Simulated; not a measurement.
Results of a calculation; reference values are marked as such.
Neutral bismuth, configuration [Hg] 6p3. Code: a radial shooting solver on a logarithmic mesh with Libxc functionals. Model: Dirac Kohn-Sham, LDA (Slater exchange, Perdew-Wang correlation), spin-unpolarised, spherical densities, finite nucleus; open shells fill j = l - 1/2 first; Fermi nuclear charge, rms radius 5.5211 fm.

Normalised radial functions P(r) = r R(r) (large component), r in bohr:

```
   r/bohr * 5p1/2, o 5p3/2 (the largest magnitude, 1.21, reaches the edge; | marks zero, & curves that meet)
0.0009642                             &
 0.001317                             &
   0.0018                             o*
 0.002458                             o*
 0.003359                             o*
 0.004588                             |o*
 0.006268                             |o*
 0.008564                             | o*
  0.01161                             |  o*
  0.01586                             |   o *
  0.02166                             |     o*
  0.02959                             |      o*
  0.04043                             |     *o
  0.05523                             | * o
  0.07546                         *  o|
   0.1031                   * o       |
   0.1408                   o*        |
   0.1909                           o | *
   0.2607                             |          o  *
   0.3562                             |            *o
   0.4866                       *     o
   0.6648    *     o                  |
   0.9083  &                          |
    1.241          o  *               |
    1.695                     o *     |
    2.316                           o*|
    3.139                             &
    4.288                             &
    5.858                             &
    8.003                             &
    10.93                             &
```

5p1/2: eigenvalue -113.31 eV, 3 radial nodes at r = 0.0620, 0.184, 0.448 bohr, <r> = 0.884 bohr, 90 % of the charge inside 1.27 bohr. 5p3/2: eigenvalue -88.415 eV, 3 radial nodes at r = 0.0709, 0.202, 0.489 bohr, <r> = 0.975 bohr, 90 % of the charge inside 1.41 bohr.

Timing: the run behind this needed 0.23 s of wall time on one thread (processor not recorded).
